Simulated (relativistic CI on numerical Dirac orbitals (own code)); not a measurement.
# Level scheme of Mt⁴⁹⁺

Calculated at this level of theory: Dirac-Coulomb-Breit CI, orbitals from a KLI potential per configuration, QED by a radiative potential, unscaled Slater integrals (own radial code, finite nucleus).

CI space (outside the closed core [Ar] 3d10 4s2): 4p⁶4d¹⁰4f¹⁴, 4p⁶4d¹⁰4f¹³5s, 4p⁶4d¹⁰4f¹²5s², 4p⁶4d¹⁰4f¹³5p, 4p⁶4d¹⁰4f¹²5s5p, 4p⁶4d⁹4f¹⁴5s, 4p⁶4d¹⁰4f¹³5d, 4p⁶4d⁹4f¹³5s², 4p⁶4d¹⁰4f¹²5p², 4p⁶4d¹⁰4f¹²5s5d, 4p⁶4d¹⁰4f¹³5f, 4p⁶4d⁹4f¹³5s5p, 4p⁶4d⁹4f¹⁴5p, 4p⁶4d¹⁰4f¹²5p5d, 4p⁶4d¹⁰4f¹³6s, 4p⁶4d¹⁰4f¹³5g, 4p⁶4d⁸4f¹⁴5s², 4p⁶4d⁹4f¹³5p², 4p⁶4d⁹4f¹³5s5d, 4p⁶4d¹⁰4f¹²5d², 4p⁶4d¹⁰4f¹³6p, 4p⁵4d¹⁰4f¹³5s², 4p⁶4d⁹4f¹⁴5d, 4p⁵4d¹⁰4f¹⁴5s, 4p⁶4d⁸4f¹⁴5s5p, 4p⁶4d⁹4f¹³5p5d, 4p⁶4d¹⁰4f¹³6d, 4p⁵4d¹⁰4f¹³5s5p, 4p⁶4d⁹4f¹⁴5f, 4p⁶4d¹⁰4f¹³6f, 4p⁶4d⁸4f¹⁴5p², 4p⁶4d⁸4f¹⁴5s5d, 4p⁶4d¹⁰4f¹³7s, 4p⁶4d⁹4f¹³5d², 4p⁵4d¹⁰4f¹⁴5p, 4p⁶4d⁹4f¹⁴6s. Levels of other configurations are missing.

| No. | Configuration | Term | J | E (10³ cm⁻¹) | % | Landé g | Lifetime (s) |
| --- | --- | --- | --- | --- | --- | --- | --- |
| 1 | 4p⁶4d¹⁰4f¹⁴ | ¹S | 0 | 0.0 | 100 |  |  |
| 2 | 4p⁶4d¹⁰4f¹³5s | ³F° | 4 | 3004.3 | 100 | 1.242 |  |
| 3 | 4p⁶4d¹⁰4f¹³5s | ¹F° | 3 | 3014.1 | 54 | 1.029 |  |
| 4 | 4p⁶4d¹⁰4f¹³5s | ³F° | 2 | 3265.4 | 100 | 0.656 | 3.82e-06 |
| 5 | 4p⁶4d¹⁰4f¹³5s | ³F° | 3 | 3273.5 | 54 | 1.036 |  |
| 6 | 4p⁶4d¹⁰4f¹³5p | ³D | 3 | 3869.6 | 56 | 1.198 | 1.24e-11 |
| 7 | 4p⁶4d¹⁰4f¹³5p | ³G | 4 | 3876.5 | 42 | 1.073 | 1.21e-11 |
| 8 | 4p⁶4d¹⁰4f¹³5p | ³G | 3 | 4131.8 | 74 | 0.814 | 1.22e-11 |
| 9 | 4p⁶4d¹⁰4f¹³5p | ³F | 2 | 4146.5 | 43 | 0.884 | 1.18e-11 |
| 10 | 4p⁶4d¹⁰4f¹³5p | ³G | 5 | 5773.9 | 100 | 1.193 | 3.67e-13 |
| 11 | 4p⁶4d¹⁰4f¹³5p | ¹D | 2 | 5775.3 | 54 | 1.051 | 4.03e-13 |
| 12 | 4p⁶4d¹⁰4f¹³5p | ¹F | 3 | 5791.6 | 43 | 1.133 | 3.77e-13 |
| 13 | 4p⁶4d¹⁰4f¹³5p | ³F | 4 | 5809.5 | 72 | 1.173 | 3.55e-13 |
| 14 | 4p⁶4d¹⁰4f¹³5p | ³D | 1 | 6017.5 | 100 | 0.486 | 3.96e-13 |
| 15 | 4p⁶4d¹⁰4f¹³5p | ³G | 4 | 6042.9 | 54 | 1.029 | 3.66e-13 |
| 16 | 4p⁶4d¹⁰4f¹³5p | ³F | 2 | 6053.7 | 54 | 0.868 | 3.70e-13 |
| 17 | 4p⁶4d¹⁰4f¹³5p | ³F | 3 | 6067.9 | 49 | 0.987 | 3.57e-13 |
| 18 | 4p⁶4d¹⁰4f¹²5s² | ³H | 6 | 6104.7 | 92 | 1.145 |  |
| 19 | 4p⁶4d¹⁰4f¹²5s² | ³F | 4 | 6120.5 | 60 | 1.134 | 9.04e-09 |
| 20 | 4p⁶4d¹⁰4f¹²5s² | ¹D | 2 | 6183.8 | 53 | 1.077 | 1.40e-08 |
| 21 | 4p⁶4d¹⁰4f¹²5s² | ³P | 0 | 6287.3 | 56 |  |  |
| 22 | 4p⁶4d¹⁰4f¹²5s² | ³H | 5 | 6358.4 | 100 | 1.024 | 2.20e-06 |
| 23 | 4p⁶4d¹⁰4f¹²5s² | ¹G | 4 | 6379.1 | 38 | 1.032 | 2.52e-08 |
| 24 | 4p⁶4d¹⁰4f¹²5s² | ³F | 3 | 6384.8 | 100 | 1.074 | 4.97e-08 |
| 25 | 4p⁶4d¹⁰4f¹²5s² | ³P | 2 | 6440.7 | 57 | 1.148 | 8.26e-08 |
| 26 | 4p⁶4d¹⁰4f¹²5s² | ¹I | 6 | 6453.1 | 92 | 1.003 |  |
| 27 | 4p⁶4d¹⁰4f¹²5s² | ³P | 1 | 6478.6 | 99 | 1.492 |  |
| 28 | 4p⁶4d¹⁰4f¹²5s² | ³H | 4 | 6630.4 | 71 | 0.857 | 4.63e-08 |
| 29 | 4p⁶4d¹⁰4f¹²5s² | ¹D | 2 | 6684.2 | 43 | 0.915 | 2.83e-07 |
| 30 | 4p⁶4d¹⁰4f¹²5s² | ¹S | 0 | 6816.0 | 56 |  |  |
| 31 | 4p⁶4d¹⁰4f¹²5s5p | ⁵G° | 6 | 6873.1 | 38 | 1.190 | 7.93e-10 |
| 32 | 4p⁶4d¹⁰4f¹²5s5p | ³G° | 4 | 6890.4 | 22 | 1.179 | 1.65e-09 |
| 33 | 4p⁶4d¹⁰4f¹²5s5p | ³I° | 7 | 6933.4 | 46 | 1.174 | 2.69e-11 |
| 34 | 4p⁶4d¹⁰4f¹²5s5p | ³H° | 6 | 6938.6 | 27 | 1.108 | 2.86e-11 |
| 35 | 4p⁶4d¹⁰4f¹²5s5p | ³G° | 5 | 6940.2 | 40 | 1.116 | 2.66e-11 |
| 36 | 4p⁶4d¹⁰4f¹²5s5p | ³G° | 5 | 6950.2 | 39 | 1.180 | 2.70e-11 |
| 37 | 4p⁶4d¹⁰4f¹²5s5p | ³F° | 4 | 6953.6 | 26 | 1.100 | 2.74e-11 |
| 38 | 4p⁶4d¹⁰4f¹²5s5p | ³F° | 3 | 6953.9 | 24 | 1.077 | 2.70e-11 |
| 39 | 4p⁶4d¹⁰4f¹²5s5p | ³D° | 2 | 6954.9 | 27 | 1.112 | 7.96e-09 |
| 40 | 4p⁶4d¹⁰4f¹²5s5p | ³D° | 1 | 7014.3 | 40 | 0.915 | 2.66e-11 |
| 41 | 4p⁶4d¹⁰4f¹²5s5p | ³D° | 3 | 7015.2 | 27 | 1.177 | 2.69e-11 |
| 42 | 4p⁶4d¹⁰4f¹²5s5p | ³F° | 2 | 7016.1 | 25 | 1.083 | 2.65e-11 |
| 43 | 4p⁶4d¹⁰4f¹³5d | ³P° | 2 | 7051.1 | 61 | 1.338 | 2.73e-13 |
| 44 | 4p⁶4d⁹4f¹⁴5s | ³D | 3 | 7053.7 | 100 | 1.324 | 1.90e-13 |
| 45 | 4p⁶4d¹⁰4f¹²5s5p | ³P° | 0 | 7058.6 | 61 |  | 5.96e-08 |

Energies count from the lowest computed level; ° marks odd parity; lifetimes are radiative, by E1, M1, E2, M2 decay to levels of this space only; some are left blank where a channel outside the calculation adds to the decay or the decay crosses a small, uncertain gap.

The mean weight of the leading LS term, summed over parents, in these 45 levels is 59 %, and that of the leading jj configuration (from the same eigenvectors) 99 %, so jj coupling describes them better and the LS labels are nominal.

At this charge energies of transitions that change n are usually good to better than 1 %, and those within a shell (Δn = 0) to a few per cent.

LS names give the leading component of a level, which can be under half, so a name can repeat, a term be missing and a line seem to break the LS rules.

Run time: the calculation behind this took 11 s (wall time) on one thread (processor not recorded).
